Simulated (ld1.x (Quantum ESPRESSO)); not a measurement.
The numbers below are computed, except where a source is named.
**Hardness and transferability of assorted potentials**

Generated with ld1.x 7.5 (TM, RRKJ, ultrasoft, PAW), atompaw 4.2 or ONCVPSP 4.0.1. The cutoff is in Ry: for ld1.x and atompaw files where the sum of valence levels is converged to 10 mRy in a Bessel basis, for ONCV files where the hardest occupied wave has 1 mHa per electron of residual kinetic energy. The error is the largest all-electron minus pseudo excitation energy over each file’s own four to seven test configurations (ionisations up to +4, promotions, holes and added fractions of an electron), all of which were solved. The labels leave out finer settings (local radius, basis sizes, second energies), which also bear on the numbers. Spin-polarised tests are not counted. The rows are a selection from randomly drawn settings: files with unsolved tests, undetermined cutoffs or missed reference levels are left out.

A true bound ghost makes a file unfit for plane-wave use even where its test errors are small: the radial tests pick states by their node count and pass the ghost by.

| element | potential | cutoff (Ry) | largest error (meV) | bound ghosts |
| --- | --- | --- | --- | --- |
| P | PAW, PBE, scalar-relativistic, rc 1.40/1.60/1.35 (spd), local smoothed, core correction yes, reference 3s2 3p3 | 18 | -133 | none |
| Zn | TM, PBEsol, fully relativistic, rc 1.85/2.20/1.45/1.75 (spdf), local s, core correction yes, reference 3d9 4s0 4p0 | 140 | -453 | none |
| Ge | TM, PBE, scalar-relativistic, rc 1.50/2.05/1.65 (spd), local s, core correction yes, reference 4s2 4p0 | 30 | -85 | d |
| Sb | PAW, LDA (PZ), scalar-relativistic, rc 1.95/2.70/2.60 (spd), local smoothed, core correction yes, reference 5s2 5p3 | 8 | -194 | none |
| Fr | RRKJ, LDA (PZ), scalar-relativistic, rc 2.68/3.10/3.44 (spd), local d, core correction no, reference 6s2 6p6 6d0 7s0 7p0 | 18 | +523 | none |

(1) Fill in the row for Ti: TM, PBE, scalar-relativistic, rc 2.10/1.60/2.86 (spd), local p, core correction no, reference 3p6 3d2 4s1.5 4p0.

(2) Fill in the row for Cr: TM, PBE, scalar-relativistic, rc 1.25/1.10/1.55 (spd), local p, core correction no, reference 3s2 3p6 3d4 4s0 4p0.

(3) Fill in the row for C: ultrasoft, LDA (PZ), non-relativistic, rc 1.05/1.70/1.35 (spd), local smoothed, core correction yes, reference 2s2 2p2.

Answers

(1) cutoff 40 Ry, largest error -481 meV, bound ghosts: s.

(2) cutoff 100 Ry, largest error +365 meV, bound ghosts: none.

(3) cutoff 25 Ry, largest error +481 meV, bound ghosts: none.

Cost: 8 timed runs behind this took 1.7 to 3.6 s of wall time each (median 2.3 s), on one thread (processor not recorded).
